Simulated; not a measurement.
Relaxation path of [Cl7Si3]+ (multiplicity 1). Method: PBE0/def2-SVP, unrestricted.

```xyz
10

Cl     0.3995    -1.3321     2.4948
Si     0.1416    -0.3960     0.7983
Si     2.0516    -0.0116    -0.6124
Cl     3.6420     0.4581     0.5204
Cl     2.3836    -1.7319    -1.6687
Cl     1.5383     1.5320    -1.8142
Si    -2.1268     0.2343     0.1841
Cl    -2.3094     2.1328     0.7393
Cl    -3.4553    -0.9255     1.1541
Cl    -2.2651     0.0398    -1.7959
```
Charge +1, spin multiplicity 1.

Energy above the end point at the optimiser's evaluations (trial steps that it rejected included):

```
evaluation | kcal/mol
        1 | ############################## 6.47
        5 | ############## 2.92
        8 | ############# 2.75
       12 | ############# 2.72
       16 | ############# 2.72
       20 | ############ 2.62
       23 | ####### 1.53
       27 | # 0.26
       31 |  0.04
       35 |  0.01
       38 |  0.00
       42 |  0.00
```

Distances along the way (Å):

```tsv
evaluation	Si2–Cl8
1	3.52
9	3.17
17	3.06
25	2.26
33	2.33
42	2.32
```

Outcome: it rearranges (formed Si2–Cl8), SMILES Cl[Si](Cl)(Cl)[Si@@]1(Cl)[Cl+][Si]1(Cl)Cl; very flat minimum (lowest mode 11 cm⁻¹; its symmetry is not resolved) (C1). On the way the run lingered on a plateau about 2.7 kcal/mol above its end. No other multiplicity that converged ends lower. <S²> = 0.00.
